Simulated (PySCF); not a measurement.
Isomers of C5H7NO2Si. Theory: PySCF 2.14.0, density-fitted response routines, TDDFT B3LYP/def2-SVPD, vertical, gas phase, core orbitals frozen in the response. Geometries: GFN2-xTB; one conformer of each isolated species. Triplets are in the Tamm–Dancoff approximation. 'Strongest' means the level of largest summed f among the lowest 8 singlets; it needn't be the same kind of state in each.

Task: Rank by computed lowest singlet excitation energy, highest first.
A. `C=C(C#N)C[SiH2]OC=O`
B. `N#C[C@@H]1CO[SiH2]C(=O)C1`
C. `N#C[C@@H]1CO[SiH2]CC1=O`
D. `C(C(C[SiH2]C(O)=O)=C)#N`
E. `O[Si@H]1OCc2cccn21`
F. `C(C(=O)[C@H](O[SiH3])C#N)=C`

Result: A (5.81 eV), E (5.14 eV), D (5.00 eV), C (4.33 eV), F (3.71 eV), B (3.30 eV).

```json
{"SMILES": "C=C(C#N)C[SiH2]OC=O", "S1 (eV)": "5.81", "LUMO (eV)": "-1.93", "strongest (eV)": "5.86", "f (strongest)": "0.24", "T1 (eV)": "3.61", "S1 mainly": "H-1→L+1 (96%)"}
{"SMILES": "O[Si@H]1OCc2cccn21", "S1 (eV)": "5.14", "LUMO (eV)": "-0.15", "strongest (eV)": "6.12", "f (strongest)": "0.14", "T1 (eV)": "4.22", "S1 mainly": "H→L (97%)"}
{"SMILES": "C=C(C#N)C[SiH2]C(=O)O", "S1 (eV)": "5.00", "LUMO (eV)": "-1.73", "strongest (eV)": "6.01", "f (strongest)": "0.19", "T1 (eV)": "3.62", "S1 mainly": "H-1→L+1 (55%)"}
{"SMILES": "N#C[C@@H]1CO[SiH2]CC1=O", "S1 (eV)": "4.33", "LUMO (eV)": "-1.72", "strongest (eV)": "6.39", "f (strongest)": "0.05", "T1 (eV)": "3.82", "S1 mainly": "H→L (96%)"}
{"SMILES": "C=CC(=O)[C@@H](C#N)O[SiH3]", "S1 (eV)": "3.71", "LUMO (eV)": "-3.03", "strongest (eV)": "5.71", "f (strongest)": "0.33", "T1 (eV)": "3.35", "S1 mainly": "H→L (93%)"}
{"SMILES": "N#C[C@@H]1CO[SiH2]C(=O)C1", "S1 (eV)": "3.30", "LUMO (eV)": "-2.13", "strongest (eV)": "6.57", "f (strongest)": "0.03", "T1 (eV)": "2.67", "S1 mainly": "H→L (98%)"}
```

H and L stand for HOMO and LUMO.

- `C=C(C#N)C[SiH2]OC=O`: S1 has the pattern of n→π* at C=O.
- `O[Si@H]1OCc2cccn21`: Löwdin shares by element: HOMO carbon 78% or more (atoms not listed hold the other 21%); LUMO oxygen 40%, silicon 22%, hydrogen 20% or more (atoms not listed hold the other 18%).
- `C=C(C#N)C[SiH2]C(=O)O`: Löwdin shares by element: HOMO carbon 61% or more, nitrogen 12% (atoms not listed hold the other 27%); LUMO carbon 57% or more, nitrogen 13% (atoms not listed hold the other 30%).
- `N#C[C@@H]1CO[SiH2]CC1=O`: Löwdin shares by element: HOMO oxygen 58% or more, carbon 30% or more; LUMO carbon 39% or more, oxygen 27% or more, silicon 9% (atoms not listed hold the other 25%).
- `C=CC(=O)[C@@H](C#N)O[SiH3]`: Löwdin shares by element: HOMO oxygen 39%, silicon 14%, hydrogen 10% or more (atoms not listed hold the other 37%); LUMO carbon 63% or more, oxygen 20% or more (atoms not listed hold the other 17%).
- `N#C[C@@H]1CO[SiH2]C(=O)C1`: Löwdin shares by element: HOMO oxygen 48% or more, carbon 28% or more, silicon 10%; LUMO carbon 44% or more, oxygen 32% or more, silicon 10%.

Time and hardware: 6 timed runs behind this (TDDFT B3LYP/def2-SVPD; inputs of 16 atoms) took 37 s to 2.6 min of wall time each (median 67 s), on one thread of various Arm Neoverse and Intel Xeon processors. The hosts were shared with other jobs.
